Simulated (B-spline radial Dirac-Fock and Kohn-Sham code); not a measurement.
# Rf⁶⁸⁺: scattering cross sections and density moments

System: rutherfordium as Rf⁶⁸⁺, [Ar] 3d10 4s2 4p6 (predicted ground configuration).

Model: Dirac-Fock orbitals of the configuration average with a finite nucleus. Program: a radial atomic solver.

| Item | Value |
| --- | --- |
| Sum of ⟨r⟩ | 4.532 bohr |
| Sum of ⟨r²⟩ | 0.8910 bohr² |
| Sum of ⟨1/r⟩ | 835.10 per bohr |
| Langevin diamagnetic susceptibility | -0.706 × 10⁻⁶ cm³/mol |
| Lamb shielding (α²/3)Σ⟨1/r⟩ | 14820 ppm |

Coherent scattering is the Thomson cross section weighted by f₀², without anomalous dispersion; incoherent scattering is Klein-Nishina weighted by S. The Lamb formula is the non-relativistic shielding expression. Electron correlation is left out. A dash stands where the photon energy is too low for the impulse approximation behind that column.

| hν (keV) | coherent (b) | incoherent (b) | incoherent per electron (b) |
| --- | --- | --- | --- |
| 1 | 861.1 | – | – |
| 2 | 858.1 | – | – |
| 8.0478 | 800.6 | – | – |
| 10 | 770.7 | – | – |
| 20 | 587.1 | – | – |
| 50 | 247.9 | 7.944 | 0.221 |
| 100 | 93.91 | 10.78 | 0.299 |
| 1000 | 1.725 | 7.324 | 0.203 |

Incoherent scattering overtakes coherent scattering between 100 and 1000 keV.

Values without a named source are computed, but for edge energies of neutral atoms, which are taken from tables.
